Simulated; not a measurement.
Input (PBE/def2-TZVP):

Input:
```yaml
crystal:
  periodic: [false, false, false]
  atoms:
    - {symbol: C, position_ang: [-0.00000000, -0.00000000, -0.51434260]}
    - {symbol: O, position_ang: [0.00000000, 0.00000000, 0.58709749]}
    - {symbol: H, position_ang: [-0.00000000, -0.00000000, -1.61072432]}
basis:
  gaussian:
    orbitals: def2-TZVP
hamiltonian:
  xc: {name: PBE}
total_charge: 1
relax: {f_tol: 0.003, max_steps: 100}
```

Output:

```
Functional definition: PBE
integrals: 0.01 GiB planned
375 factors; their error is unknown
mean field: 0.10 GiB planned
mean field evaluation 1: about -3074.9913 eV, gradient 9.1e1 eV
mean field evaluation 2: about -2998.8111 eV, gradient 1.9e2 eV
mean field evaluation 4: about -3087.3941 eV, gradient 1.3e1 eV
mean field evaluation 8: about -3087.7066 eV, gradient 1.1e-1 eV
mean field evaluation 16: about -3087.6983 eV, gradient 4.0e-5 eV
mean field -3087.69829388 eV, -113.4708193829 hartree, gradient 4.0e-5 eV, S^2 0.000000; 0 other end points of the search recorded, 0 dependent functions left out
the calculation of the forces begins
reference -3087.69831399 eV, -113.4708201220 hartree; 7, 7 occupied and 61, 61 virtual orbitals, 375 factors
relax step   1: F+E_penalty+E_count = -3087.69829388 eV  Δ(F+E_penalty+E_count) = +0.000e0 eV  max|allowed force component| = 1.642e0 eV/Å  Δτ_max = 0.0000 Å  (26 SCF iters, accepted)
these checks for a lower state are left out or cut short: starts, cluster_reference, orbital_swaps, neighbouring_geometries, increment
integrals: 0.01 GiB planned
375 factors; their error is unknown
mean field: 0.10 GiB planned
mean field -3087.70869837 eV, -113.4712017409 hartree, gradient 4.1e-6 eV, S^2 0.000000; 0 other end points of the search recorded, 0 dependent functions left out
the calculation of the forces begins
reference -3087.70871854 eV, -113.4712024821 hartree; 7, 7 occupied and 61, 61 virtual orbitals, 375 factors
relax step   2: F+E_penalty+E_count = -3087.70869837 eV  Δ(F+E_penalty+E_count) = -1.040e-2 eV  max|allowed force component| = 1.980e-1 eV/Å  Δτ_max = 0.0101 Å  (29 SCF iters, accepted)
these checks for a lower state are left out or cut short: starts, cluster_reference, orbital_swaps, neighbouring_geometries, increment
integrals: 0.01 GiB planned
375 factors; their error is unknown
mean field: 0.10 GiB planned
mean field evaluation 32: about -3087.7089 eV, gradient 4.0e-6 eV
mean field -3087.70887192 eV, -113.4712081186 hartree, gradient 4.1e-6 eV, S^2 0.000000; 0 other end points of the search recorded, 0 dependent functions left out
the calculation of the forces begins
reference -3087.70889209 eV, -113.4712088599 hartree; 7, 7 occupied and 61, 61 virtual orbitals, 375 factors
relax step   3: F+E_penalty+E_count = -3087.70887192 eV  Δ(F+E_penalty+E_count) = -1.735e-4 eV  max|allowed force component| = 1.609e-2 eV/Å  Δτ_max = 0.0015 Å  (30 SCF iters, accepted)
these checks for a lower state are left out or cut short: starts, cluster_reference, orbital_swaps, neighbouring_geometries, increment
integrals: 0.01 GiB planned
375 factors; their error is unknown
mean field: 0.10 GiB planned
mean field -3087.70887354 eV, -113.4712081784 hartree, gradient 4.1e-6 eV, S^2 0.000000; 0 other end points of the search recorded, 0 dependent functions left out
the calculation of the forces begins
reference -3087.70889371 eV, -113.4712089197 hartree; 7, 7 occupied and 61, 61 virtual orbitals, 375 factors
relax step   4: F+E_penalty+E_count = -3087.70887354 eV  Δ(F+E_penalty+E_count) = -1.626e-6 eV  max|allowed force component| = 1.005e-4 eV/Å  Δτ_max = 0.0002 Å  (30 SCF iters, accepted)
integrals: 0.01 GiB planned
375 factors; their error is unknown
mean field: 0.10 GiB planned
mean field evaluation 64: about -3087.7089 eV, gradient 3.1e-4 eV
mean field -3087.70887354 eV, -113.4712081784 hartree, gradient 4.1e-6 eV, S^2 0.000000; 1 other end points of the search recorded, 0 dependent functions left out
the calculation of the forces begins
reference -3087.70889371 eV, -113.4712089197 hartree; 7, 7 occupied and 61, 61 virtual orbitals, 375 factors
Total energy: -3087.70889371 eV, -113.4712089197 hartree
Atom 0 at     0.000000    -0.000000    -0.515515 Å, force    -0.000000    -0.000000    -0.000035 eV/Å
Atom 1 at    -0.000000     0.000000     0.597718 Å, force    -0.000000     0.000000     0.000100 eV/Å
Atom 2 at    -0.000000     0.000000    -1.620172 Å, force     0.000000     0.000000    -0.000066 eV/Å
Dipole moment:    -0.000000     0.000000    -0.750320 e Å
```
